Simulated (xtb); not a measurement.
xtb input (GFN2-xTB):

```bash
xtb mol.xyz --gfn 2 --ohess tight --chrg 1 --uhf 0
```
mol.xyz:
```
16

O     -0.56577886    -1.25800399     1.34813471
Si     0.03298584    -0.03601478     0.05127520
Si    -0.31530804     1.97381313     1.24493178
Si    -1.48710200    -0.40804004    -1.71822645
Si     2.24235674    -0.76057059    -0.28496862
H     -1.35905951    -1.10929031     1.83525150
H     -0.38938149    -2.24832741     1.27086651
H      0.75140216     2.19946771     2.12216399
H     -1.64325114     1.79524745     1.88958998
H     -0.42601922     3.06006047     0.19397147
H     -2.86495916    -0.19346646    -1.23845192
H     -1.32830595    -1.87620544    -2.18199936
H     -1.06568078     0.47452847    -2.81757584
H      2.63219873    -0.31956584    -1.59154331
H      3.07693752    -0.29585958     0.81101488
H      2.14163716    -2.26169519    -0.24666056
```

End of the output:

```
      11    255.19    -0.50520 ( 99.85%)    -0.57363 (  0.15%)    -0.50530
      12    278.49    -0.46002 ( 99.90%)    -0.54775 (  0.10%)    -0.46011
Note: The following floating-point exceptions are signalling: IEEE_UNDERFLOW_FLAG IEEE_DENORMAL
normal termination of xtb
   ------------------------------------------------------------------------

   temp. (K)  partition function   enthalpy   heat capacity  entropy
                                   cal/mol     cal/K/mol   cal/K/mol   J/K/mol
 298.15  VIB  0.282E+07             7754.086     40.078     52.211
         ROT  0.687E+06              888.752      2.981     29.690
         INT  0.194E+13             8642.838     43.059     81.901
         TR   0.159E+28             1481.254      4.968     40.690
         TOT                       10124.0924    48.0273   122.5917   512.9237

       T/K    H(0)-H(T)+PV         H(T)/Eh          T*S/Eh         G(T)/Eh
   ------------------------------------------------------------------------
    298.15    0.161338E-01    0.108771E+00    0.582473E-01    0.505235E-01
   ------------------------------------------------------------------------

         :::::::::::::::::::::::::::::::::::::::::::::::::::::
         ::                  THERMODYNAMIC                  ::
         :::::::::::::::::::::::::::::::::::::::::::::::::::::
         :: total free energy         -16.112833905313 Eh   ::
         ::.................................................::
         :: total energy              -16.163357438910 Eh   ::
         :: zero point energy           0.092637037025 Eh   ::
         :: G(RRHO) w/o ZPVE           -0.042113503428 Eh   ::
         :: G(RRHO) contrib.            0.050523533597 Eh   ::
         :::::::::::::::::::::::::::::::::::::::::::::::::::::

optimized geometry written to: xtbopt.xyz

           -------------------------------------------------
          | TOTAL ENERGY              -16.163357438910 Eh   |
          | TOTAL ENTHALPY            -16.054586633658 Eh   |
          | TOTAL FREE ENERGY         -16.112833905313 Eh   |
          | GRADIENT NORM               0.000101192697 Eh/α |
          | HOMO-LUMO GAP               2.540168040246 eV   |
           -------------------------------------------------

------------------------------------------------------------------------
------------------------------------------------------------------------
 total:
 SCF:
 ANC optimizer:
 analytical hessian:
```

It need not be the lowest isomer of its formula.
